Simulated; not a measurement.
Q: Charge is removed step by step from the 7s down level of U, starting from [Rn] 5f3 6d1 7s(up 1, down 1). Level of theory: scalar-relativistic Kohn-Sham, PBE, spin-polarised, spherical densities, finite nucleus; open shells are filled with parallel spins first (spin-orbit coupling, left out, can overturn this in heavy ions); Fermi nuclear charge, rms radius 5.8571 fm (a radial shooting solver on a logarithmic mesh with Libxc functionals). At the starting occupation the eigenvalue is -3.830 eV. Estimate the energy to remove one whole electron from this level, the eigenvalue at the end, and how far E(n) bends from a straight line.

A: Delta-SCF 6.053 eV; final eigenvalue -8.173 eV; the deviation from the straight line is -0.567 eV at 0.5 electron removed, the largest on the grid computed. Slater's transition state (half an electron removed) gives 6.037 eV. Integrating minus the eigenvalue over the occupation (Janak's theorem) gives 6.046 eV. In this scalar-relativistic scheme the density is built from large components alone, so the theorem holds only approximately. The mean slope of the eigenvalue, de/dn, is 4.34 eV per electron.

Time and hardware: 5 timed runs behind this took 0.52 to 0.58 s of wall time each (median 0.54 s), on one thread (processor not recorded).
